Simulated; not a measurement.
Pa III, 89 electrons, occupied as [Rn] 5f2 6d1 (the NIST ground configuration). All-electron calculation, scalar-relativistic Kohn-Sham, LDA (Slater exchange, VWN5 correlation), spin-unpolarised, spherical densities, point nucleus; hard spherical wall at 2 bohr. Program: a radial shooting solver on a logarithmic mesh with Libxc functionals.

Unscreened Slater integrals over Kohn-Sham orbitals (hartree). Empty in this configuration: 6f.

\begin{tabular}{lr}
integral & value \\ \hline
F0(6d,6d) & 0.72520 \\
F2(6d,6d) & 0.36785 \\
F4(6d,6d) & 0.26022 \\
F0(6d,5f) & 0.75792 \\
F2(6d,5f) & 0.36786 \\
F4(6d,5f) & 0.23573 \\
G1(6d,5f) & 0.14830 \\
G3(6d,5f) & 0.15644 \\
G5(6d,5f) & 0.13790 \\
F0(6d,6p) & 0.71746 \\
F2(6d,6p) & 0.37547 \\
G1(6d,6p) & 0.44303 \\
G3(6d,6p) & 0.28994 \\
F0(6d,6s) & 0.72314 \\
G2(6d,6s) & 0.28646 \\
F0(6d,6f) & 0.74938 \\
F2(6d,6f) & 0.35275 \\
F4(6d,6f) & 0.23943 \\
G1(6d,6f) & 0.41475 \\
G3(6d,6f) & 0.25751 \\
G5(6d,6f) & 0.19467 \\
F0(5f,5f) & 0.81652 \\
F2(5f,5f) & 0.45293 \\
F4(5f,5f) & 0.31180 \\
F6(5f,5f) & 0.23501 \\
F0(5f,6p) & 0.75231 \\
F2(5f,6p) & 0.38632 \\
G2(5f,6p) & 0.22348 \\
G4(5f,6p) & 0.18882 \\
F0(5f,6s) & 0.76457 \\
G3(5f,6s) & 0.26056 \\
F0(5f,6f) & 0.78841 \\
F2(5f,6f) & 0.36807 \\
F4(5f,6f) & 0.23170 \\
F6(5f,6f) & 0.16617 \\
G0(5f,6f) & 0.091948 \\
G2(5f,6f) & 0.14111 \\
G4(5f,6f) & 0.13315 \\
G6(5f,6f) & 0.11676 \\
F0(6p,6p) & 0.71402 \\
F2(6p,6p) & 0.39520 \\
F0(6p,6s) & 0.72154 \\
G1(6p,6s) & 0.47803 \\
F0(6p,6f) & 0.73629 \\
F2(6p,6f) & 0.34871 \\
G2(6p,6f) & 0.23447 \\
G4(6p,6f) & 0.17447 \\
F0(6s,6s) & 0.73132 \\
F0(6s,6f) & 0.74178 \\
G3(6s,6f) & 0.14236 \\
F0(6f,6f) & 0.78473 \\
F2(6f,6f) & 0.36089 \\
F4(6f,6f) & 0.24419 \\
F6(6f,6f) & 0.18931 \\
\end{tabular}

Derived for the open shells (J is the average intra-shell exchange parameter used in DFT+U). 5f: F4/F2 = 0.688, F6/F2 = 0.519, J = (286 F2 + 195 F4 + 250 F6)/6435 = 0.03871 hartree. 6d: Racah B = F2/49 - 5 F4/441 = 0.004557 hartree, C = 35 F4/441 = 0.02065 hartree, C/B = 4.53, F4/F2 = 0.707, J = (F2 + F4)/14 = 0.04486 hartree.

Time and hardware: the calculation behind this took 0.23 s on one thread (processor not recorded).
